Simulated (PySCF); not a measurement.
Several molecules and their computed UV-vis stick spectra, shuffled. Method used: TDDFT CAM-B3LYP/def2-SVPD, vertical, gas phase, core orbitals frozen in the response (PySCF). Geometries: PBE0-D3(BJ)/def2-SVP; one conformer of each isolated species. Triplets are in the Tamm–Dancoff approximation. Atoms past krypton carry core potentials; spin–orbit coupling is left out. Ions are computed without counter-ions or solvent.

A. `COC(F)(F)F`
B. `C#C/C=C/C#N`
C. `ClC(Cl)(Cl)Br`
D. `[O+]#[C-]->[Ru+2]1234(<-[SbH3])(<-[C-]#[O+])<-[cH]5[cH]->1[cH]->2[cH-]->3[cH]->45`
E. `O=C1CCP(=S)(c2ccccc2)CC1`

Lowest singlet levels (six at most, fewer where fewer were computed) with oscillator strengths:

1. 253 nm (f 0.000); 244 nm (f 0.491); 203 nm (f 0.000); 198 nm (f 0.000); 185 nm (f 0.101); 183 nm (f 0.000); T1 2.89 eV
2. 137 nm (f 0.009); 129 nm (f 0.021); 122 nm (f 0.016); 118 nm (f 0.006); 117 nm (f 0.051); 115 nm (f 0.040); T1 8.85 eV
3. 236 nm (f 0.003 summed over 2 states); 203 nm (f 0.000); 188 nm (f 0.008 summed over 2 states); 182 nm (f 0.076); 176 nm (f 0.003 summed over 2 states); 173 nm (f 0.000) [of 10 roots; the last level is left out, as the window may have cut its degenerate partner]; T1 4.58 eV
4. 286 nm (f 0.000); 243 nm (f 0.000); 241 nm (f 0.006); 230 nm (f 0.014); 218 nm (f 0.010); 213 nm (f 0.024); T1 3.77 eV
5. 307 nm (f 0.000); 290 nm (f 0.019); 260 nm (f 0.024); 248 nm (f 0.009); 246 nm (f 0.001); 230 nm (f 0.000); T1 3.66 eV

Question: Match each spectrum to its molecule.

Answer: 1 = B, 2 = A, 3 = C, 4 = E, 5 = D.
- A: S1 at 9.03 eV, HOMO→LUMO (94%); Löwdin shares by element: HOMO oxygen 57%, carbon 16% or more, hydrogen 15% or more; LUMO carbon 46%, hydrogen 20% or more (atoms not listed hold the other 33%); HOMO -11.07 and LUMO 1.19 eV.
- B: S1 at 4.90 eV, HOMO-1→LUMO (95%); Löwdin shares by element: HOMO carbon 75% or more (atoms not listed hold the other 25%); LUMO carbon 60% or more, nitrogen 11% (atoms not listed hold the other 29%); HOMO -9.03 and LUMO -1.44 eV; point group Cs, 4 of its 6 listed states under f = 0.0005.
- C: S1 at 5.24 eV, HOMO-1/HOMO→LUMO (≥91%); Löwdin shares by element: HOMO (one of a set within 0.03 eV) bromine 65%, chlorine 33%; LUMO bromine 44%, carbon 22%, chlorine 22% or more; HOMO -10.07 and LUMO -0.92 eV; point group C3v, 2 of its 9 listed states under f = 0.0005.
- D: S1 at 4.03 eV, HOMO→LUMO (86%); for S1 the Löwdin share of ruthenium is 47% in HOMO and 39% in LUMO; HOMO -12.86 and LUMO -4.70 eV; point group Cs, 2 of its 6 listed states under f = 0.0005.
- E: S1 at 4.34 eV, HOMO-2→LUMO+2 (86%); Löwdin shares by element: HOMO sulfur 73%, phosphorus 13%, carbon 8% or more; LUMO carbon 64% or more (atoms not listed hold the other 36%); HOMO -7.85 and LUMO -0.26 eV.

A slash joins orbitals within 0.01 eV of each other, whose weights are summed (≥ marks a lower bound).

Cost: 5 timed runs behind this (TDDFT CAM-B3LYP/def2-SVPD; inputs of 5 to 27 atoms) took 30 s to 6 min of wall time each (median 62 s), on one thread of various AMD EPYC, Arm Neoverse and Intel Xeon processors (where recorded). Some hosts were shared, so the times are rough.
